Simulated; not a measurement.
Isolated molecules relaxed with PBE0-D4/def2-TZVP; ΔE leaves out vibrations. CCSD(T)/CBS adds triple-zeta CCSD(T) − MP2 to the extrapolated MP2 energy (def2 sets, frozen cores). DFT in def2-TZVPP. One conformer a species, not always the lowest.

Reaction (formal exchange of groups at a C–O bond): `CO[SiH](C)Cl` + `CN1BC1` → `CCN1BC1` + `C[SiH](O)Cl`

Problem. Is it downhill or uphill in electronic energy at CCSD(T)/CBS, and by how much? (Estimate.)

Solution. The calculation gave: Downhill: ΔE = -63.1 kJ/mol.

Problem. What do these levels give: r2SCAN-D4, PBE0-D4, ωB97X-V, B2PLYP, r2SCAN, HF/def2-TZVPP, SCS-MP2/def2-TZVPP, CCSD(T)/def2-TZVPP, HF/def2-QZVPP, HF/CBS(def2), MP2/CBS(def2), CCSD/CBS(def2)? (Best estimate.)

Solution. Computed: r2SCAN-D4 -59.8, PBE0-D4 -60.1, ωB97X-V -56.5, B2PLYP -58.3, r2SCAN -60.1, HF/def2-TZVPP -52.5, SCS-MP2/def2-TZVPP -61.0, CCSD(T)/def2-TZVPP -61.1, HF/def2-QZVPP -52.3, HF/CBS(def2) -52.2, MP2/CBS(def2) -68.3, CCSD/CBS(def2) -62.7 kJ/mol.

Largest T1 diagnostic among the species: 0.013.

In def2-TZVPP, CCSD(T) changes the Hartree–Fock value by −8.6 kJ/mol (the triples alone add −0.5 kJ/mol) and MP2 changes it by −13.8 kJ/mol.

Wall times of runs on species here (9 to 13 atoms): PBE0-D4/def2-TZVPP single point (4 runs), 1.4 to 4.2 s each; PBE0-D4/def2-TZVP vibrational analysis (3 runs), 77 s to 2.5 min each. They ran on 2 to 4 threads of Arm Neoverse V2 (where recorded). Some hosts were shared, so the times are rough. The program was a development build.
